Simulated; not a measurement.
Mulliken charges of C2H5GeNO, SMILES `N=C1[CH2][GeH2][O]1` from B3LYP/def2-TZVPP (PBE0-D4/def2-TZVP geometry).

```json
{"atom": "N1", "x (Å)": "-2.073", "y (Å)": "-0.605", "z (Å)": "-0.250", "charge (e)": "-0.271"}
{"atom": "C2", "x (Å)": "-0.906", "y (Å)": "-0.156", "z (Å)": "-0.166", "charge (e)": "0.156"}
{"atom": "C3", "x (Å)": "0.285", "y (Å)": "-0.844", "z (Å)": "0.487", "charge (e)": "-0.255"}
{"atom": "Ge4", "x (Å)": "1.274", "y (Å)": "0.753", "z (Å)": "-0.040", "charge (e)": "0.388"}
{"atom": "O5", "x (Å)": "-0.445", "y (Å)": "1.042", "z (Å)": "-0.637", "charge (e)": "-0.397"}
{"atom": "H6", "x (Å)": "-2.680", "y (Å)": "0.055", "z (Å)": "-0.736", "charge (e)": "0.148"}
{"atom": "H7", "x (Å)": "0.146", "y (Å)": "-1.015", "z (Å)": "1.553", "charge (e)": "0.116"}
{"atom": "H8", "x (Å)": "0.555", "y (Å)": "-1.780", "z (Å)": "0.001", "charge (e)": "0.116"}
{"atom": "H9", "x (Å)": "2.258", "y (Å)": "0.701", "z (Å)": "-1.216", "charge (e)": "0.000"}
{"atom": "H10", "x (Å)": "1.669", "y (Å)": "1.799", "z (Å)": "1.008", "charge (e)": "0.000"}
```

**Question.** By hand: the dipole of these point charges (1 e Å = 4.8032 D).

**Answer.** Σ q r = (0.703, -0.083, 0.226) e Å, of length 0.743 e Å = 3.57 D.

**Question.** How does the dipole of the full density compare? (Best estimate.)

**Answer.** The program gave: (0.702, 0.121, 0.125) e Å, 3.47 D; the point charges give 1.03 times that, at 18° from its direction.

Point charges leave out the atoms' own dipoles, such as those of lone pairs, and Mulliken's split depends on the basis, so the close match here is no proof of good charges.

B3LYP here is the variant with VWN-RPA as its local correlation; programs differ in this.

Wall-clock times of runs on this molecule (10 atoms): PBE0-D4/def2-TZVPP single point, 3.5 s; PBE0-D4/def2-TZVP relaxation, 31 s. They ran on 4 threads of Arm Neoverse V1. The hosts were shared, so the times are rough. The program was a development build.
